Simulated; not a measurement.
Isoelectronic series with 48 electrons, all held in the configuration [Kr] 4d10 4f2, which need not be the ground one along the series. Calculated with a radial shooting solver on a logarithmic mesh with Libxc functionals: scalar-relativistic Kohn-Sham, PBE, spin-polarised, spherical densities, finite nucleus; open shells are filled with parallel spins first (spin-orbit coupling, left out, can overturn this in heavy ions); Fermi nuclear charge, rms radius of each element as measured or else 0.836 A^(1/3) + 0.57 fm. Total energies (hartree) and orbital eigenvalues (Ry):

| ion | E (hartree) | 4f up | 4d down | 4d up | 4p down |
|---|---|---|---|---|---|
| Bk49+ | -30444.1895 | -187.9518 | -214.3626 | -214.7208 | -243.6710 |
| Es51+ | -32013.7452 | -202.3108 | -229.8442 | -230.2125 | -260.9189 |
| Md53+ | -33638.4723 | -217.1752 | -245.8608 | -246.2393 | -278.7959 |
| Lr55+ | -35320.4446 | -232.5450 | -262.4145 | -262.8031 | -297.3095 |
| Db57+ | -37062.7699 | -248.4202 | -279.5068 | -279.9057 | -316.4671 |
| Bh59+ | -38867.7107 | -264.8012 | -297.1399 | -297.5490 | -336.2768 |
| Mt61+ | -40737.5056 | -281.6883 | -315.3161 | -315.7355 | -356.7471 |
| Rg63+ | -42676.2175 | -299.0816 | -334.0372 | -334.4670 | -377.8865 |

Time and hardware: 8 timed runs behind this needed 0.2 to 0.22 s of wall time each (median 0.2 s), on one thread (processor not recorded).
